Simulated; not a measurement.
C2H3O2, SMILES [O-]C(C)=O, charge -1.

Geometry optimised at PBE0-D3(BJ)/def2-SVPD.

Two levels are set side by side: PBE/def2-SVPD and CAM-B3LYP/def2-SVPD. Energy differences of separate SCF runs at the same geometry; the states with an electron removed or added have multiplicity 2. Differences are taken from unrounded values.

```json
[
 {"quantity": "vertical ionisation energy (eV)", "CAM-B3LYP": "3.77", "PBE": "3.32", "PBE minus CAM-B3LYP": "-0.45"},
 {"quantity": "vertical singlet–triplet gap (eV)", "CAM-B3LYP": "5.47", "PBE": "4.84", "PBE minus CAM-B3LYP": "-0.63"}
]
```
